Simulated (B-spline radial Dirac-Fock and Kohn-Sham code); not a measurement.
**Dipole and non-dipole photoemission parameters of Pa²⁺ 6p1/2**

System: the Pa²⁺ ion, [Rn] 5f2 6d1; threshold 45.91 eV (orbital energy of the model). Level of theory: Dirac-Hartree-Slater photoionisation with a Latter tail; cross sections with all multipoles, angular parameters from the dipole term and its interference with E2; a radial finite-basis atomic code.

| hν (eV) | σ (kb) | β | γ | δ |
| --- | --- | --- | --- | --- |
| 57.4 | 1350 | 1.932 | 0.097 | -0.005 |
| 60 | 1180 | 1.913 | 0.123 | -0.006 |
| 79.4 | 510 | 1.711 | 0.258 | -0.010 |
| 80 | 499 | 1.704 | 0.261 | -0.010 |
| 142 | 90.0 | 0.932 | 0.313 | -0.002 |
| 244 | 22.4 | 0.115 | 0.060 | 0.035 |
| 268 | 18.2 | 0.040 | 0.020 | 0.040 |
| 300 | 14.4 | -0.006 | -0.009 | 0.046 |
| 306 | 13.8 | -0.009 | -0.012 | 0.047 |
| 461 | 7.07 | 0.254 | 0.107 | 0.045 |
| 525 | 5.97 | 0.420 | 0.196 | 0.039 |
| 530 | 5.90 | 0.432 | 0.203 | 0.039 |
| 575 | 5.33 | 0.543 | 0.262 | 0.034 |
| 600 | 5.07 | 0.601 | 0.293 | 0.032 |
| 1110 | 2.50 | 1.284 | 0.560 | 0.000 |
| 1120 | 2.47 | 1.291 | 0.560 | 0.000 |
| 1130 | 2.45 | 1.298 | 0.561 | -0.001 |
| 1230 | 2.21 | 1.361 | 0.558 | -0.003 |
| 1260 | 2.15 | 1.377 | 0.556 | -0.004 |
| 1486.9 | ? | ? | ? | ? |
| 1620 | 1.57 | 1.521 | 0.491 | -0.009 |
| 1810 | 1.36 | 1.570 | 0.444 | -0.010 |
| 1980 | 1.21 | 1.603 | 0.400 | -0.010 |
| 2984.4 | 0.683 | 1.699 | 0.177 | -0.011 |
| 3590 | 0.516 | 1.719 | 0.089 | -0.011 |
| 4900 | 0.313 | 1.729 | 0.002 | -0.011 |
| 6690 | 0.182 | 1.715 | 0.028 | -0.011 |
| 8047.8 | 0.130 | 1.698 | 0.107 | -0.010 |
| 9420 | 0.0960 | 1.679 | 0.213 | -0.009 |
| 12000 | 0.0592 | 1.642 | 0.442 | -0.005 |

Task: Give the values at Al Kα (taken as 1486.9 eV).

Result: σ = 1.75 kb, β = 1.478, γ = 0.521, δ = -0.007.

Values without a named source are computed, but for edge energies of neutral atoms, which are taken from tables.
